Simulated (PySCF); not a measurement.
Several orderings of computed values.

Species are written as SMILES; each is one conformer at its optimised geometry, gas phase, non-relativistic unless stated; the electronic structure was computed with PySCF and density fitting.

Dipoles, sizes and rotational constants follow the conformer. The torsions of the flexible species, by atom-mapped SMILES:
- `[CH2:1]=[CH:2]/[C:3]([C:4]#[N:5])=[CH:6]\[SiH2:7][C:8]#[N:9]`: C1–C2–C3–C4 2°, C3–C6–Si7–C8 -53°
- `[NH2:1][C:2](=[O:3])[C:4]([F:5])([F:6])[F:7]`: N1–C2–C4–F5 -172°, H–N1–C2–O3 0°, H–N1–C2–O3 -179°
- `[CH:1]#[C:2][C:3](=[O:4])[O:5][Si@H:6]([CH3:7])[F:8]`: C2–C3–O5–Si6 179°, C3–O5–Si6–C7 -64°
- `[H]/[N:4]=[CH:3]/[C@H:2]([CH3:1])[NH:5][SiH2:6][SH:7]`: C1–C2–C3–N4 119°, C1–C2–N5–Si6 150°, C2–N5–Si6–S7 -51°, H–S7–Si6–N5 -55°
- `[CH2:1]=[CH:2]/[C:3]([C:4]#[N:5])=[CH:6]/[SiH2:7][C:8]#[N:9]`: C1–C2–C3–C4 0°, C3–C6–Si7–C8 180°

The conformers of `N#CC1=C[C@@H](C#N)C[SiH2]1` aren't listed.

**Question.** Rank by lowest triplet excitation (Tamm–Dancoff), lowest first (TDA CAM-B3LYP/def2-SVPD at GFN2-xTB geometries).
A. `NC(=O)C(F)(F)F`
B. `N#CC1=C[C@@H](C#N)C[SiH2]1`
C. `C#CC(=O)O[Si@H](C)F`
D. `C=C/C(C#N)=C\[SiH2]C#N`

**Answer.** D (2.82 eV), B (3.66 eV), C (4.51 eV), A (5.09 eV).

**Question.** Rank by HOMO–LUMO gap, highest first (CAM-B3LYP/def2-SVPD at GFN2-xTB geometries).
A. `C#CC(=O)O[Si@H](C)F`
B. `C=C/C(C#N)=C\[SiH2]C#N`
C. `[H]/N=C/[C@H](C)N[SiH2]S`
D. `C(F)(F)(C(N)=O)F`
E. `N#CC1=C[C@@H](C#N)C[SiH2]1`

**Answer.** D (10.58 eV), A (9.40 eV), C (9.21 eV), E (8.79 eV), B (7.50 eV).

**Question.** Give the two extremes of that set in kcal/mol.

**Answer.** `C=C/C(C#N)=C\[SiH2]C#N`: 173 kcal/mol; `NC(=O)C(F)(F)F`: 244 kcal/mol.

**Question.** Rank by electronic spatial extent ⟨r²⟩ about the centre of nuclear charge, lowest first (CAM-B3LYP/def2-SVPD at GFN2-xTB geometries).
A. `C#CC(=O)O[Si@H](C)F`
B. `C(C(F)(F)F)(=O)N`
C. `[H]/N=C/[C@H](C)N[SiH2]S`
D. `C=C/C(C#N)=C\[SiH2]C#N`
E. `C=C/C(C#N)=C/[SiH2]C#N`

**Answer.** B (615 bohr²), A (1322 bohr²), C (1379 bohr²), D (1661 bohr²), E (1889 bohr²).

**Question.** Give the two extremes of that set in Å².

**Answer.** `NC(=O)C(F)(F)F`: 172 Å²; `C=C/C(C#N)=C/[SiH2]C#N`: 529 Å².

**Question.** Rank by static isotropic polarisability, lowest first (CAM-B3LYP/def2-SVPD at GFN2-xTB geometries).
A. `C#CC(=O)O[Si@H](C)F`
B. `N#CC1=C[C@@H](C#N)C[SiH2]1`
C. `NC(=O)C(F)(F)F`
D. `C=C/C(C#N)=C\[SiH2]C#N`

**Answer.** C (39.5 au), A (75.0 au), B (98.4 au), D (106.9 au).

**Question.** Rank by dipole moment, highest first (CAM-B3LYP/def2-SVPD at GFN2-xTB geometries).
A. `NC(=O)C(F)(F)F`
B. `C#CC(=O)O[Si@H](C)F`
C. `C=C/C(C#N)=C/[SiH2]C#N`
D. `C=C/C(C#N)=C\[SiH2]C#N`
E. `[H]/N=C/[C@H](C)N[SiH2]S`

**Answer.** A (3.94 D), C (3.50 D), D (3.34 D), E (2.87 D), B (0.89 D).

**Question.** Give the two extremes of that set in atomic units.

**Answer.** `C#CC(=O)O[Si@H](C)F`: 0.35 au; `NC(=O)C(F)(F)F`: 1.55 au.

**Question.** Rank by HOMO energy, lowest first (CAM-B3LYP/def2-SVPD at GFN2-xTB geometries).
A. `C[C@H](N[SiH2]S)/C=N/[H]`
B. `C#CC(=O)O[Si@H](C)F`
C. `C=C/C(C#N)=C\[SiH2]C#N`
D. `NC(=O)C(F)(F)F`
E. `N#C[C@@H]1C=C(C#N)[SiH2]C1`

**Answer.** D (-10.12 eV), B (-10.02 eV), E (-9.78 eV), C (-9.17 eV), A (-8.44 eV).

**Question.** Give the two extremes of that set in hartree.

**Answer.** `NC(=O)C(F)(F)F`: -0.372 Eh; `[H]/N=C/[C@H](C)N[SiH2]S`: -0.310 Eh.

Time and hardware: 6 timed runs behind this (TDDFT CAM-B3LYP/def2-SVPD; inputs of 9 to 17 atoms) took 17 s to 2 min of wall time each (median 80 s), on one thread of Arm Neoverse N1 or Arm Neoverse V1 (where recorded). Some hosts were shared with other jobs, which can slow a run.
